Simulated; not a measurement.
Geometry optimisation, RKS PBE0/STO-3G.

Input file:

```yaml
crystal:
  periodic: [false, false, false]
  atoms:
    - { symbol: F, position_ang: [1.061, 0.9604, 2.0204] }
    - { symbol: C, position_ang: [0.0076, 0.5513, 1.2244] }
    - { symbol: Si, position_ang: [0.2647, -1.1803, 0.464] }
    - { symbol: C, position_ang: [-0.4755, -0.5499, -1.1134] }
    - { symbol: Si, position_ang: [0.0771, 1.1528, -0.6043] }
    - { symbol: H, position_ang: [-0.9803, 0.6792, 1.6714] }
    - { symbol: H, position_ang: [1.7529, -1.5266, 0.2588] }
    - { symbol: H, position_ang: [-0.4263, -2.2486, 1.1419] }
    - { symbol: H, position_ang: [-0.13, -0.928, -2.0001] }
    - { symbol: H, position_ang: [-1.6347, -0.6559, -1.0718] }
    - { symbol: H, position_ang: [1.4341, 1.4406, -1.0736] }
    - { symbol: H, position_ang: [-0.8736, 2.2498, -0.8835] }
basis:
  gaussian: { orbitals: STO-3G }
hamiltonian:
  xc: pbe0
relax:
  f_tol: 0.02
  max_steps: 40
scf:
  lower_state_search: "off"
```

Run as:

```bash
$ dft run input.yaml --threads 1 --pin off --max-ram 2048MiB --backend cpu --events-out ev --progress --plain --runs-dir out
```

Task: Where does it end, and by what steps?

Result: It converged. Limits of this set-up: minimal basis. After 8 steps the energy has fallen by 0.616 eV; H7 moved furthest, 0.38 Å.

```
step  energy less start (eV)  largest force component (eV/Å)  accepted
   0                  0.0000                           3.517       yes
   1                 -0.5192                           0.964       yes
   2                 -0.5907                           0.207       yes
   3                 -0.5962                           0.449       yes
   4                 -0.6107                           0.175       yes
   5                 -0.6140                           0.031       yes
   6                 -0.6152                           0.050       yes
   7                 -0.6155                           0.022       yes
   8                 -0.6156                           0.018       yes
```

```xyz
12
Properties=species:S:1:pos:R:3
F 1.261 1.007 1.984
C 0.187 0.554 1.205
Si 0.196 -1.239 0.509
C -0.409 -0.559 -1.140
Si -0.035 1.204 -0.591
H -0.758 0.718 1.768
H 1.528 -1.794 0.420
H -0.671 -2.192 1.169
H 0.139 -0.903 -2.019
H -1.472 -0.738 -1.313
H 1.197 1.706 -1.157
H -1.084 2.179 -0.800
```

Run time: 14 s on 1 thread of Intel(R) Xeon(R) Platinum 8488C (Sapphire Rapids), on a shared host, peak memory 0.13 GiB.
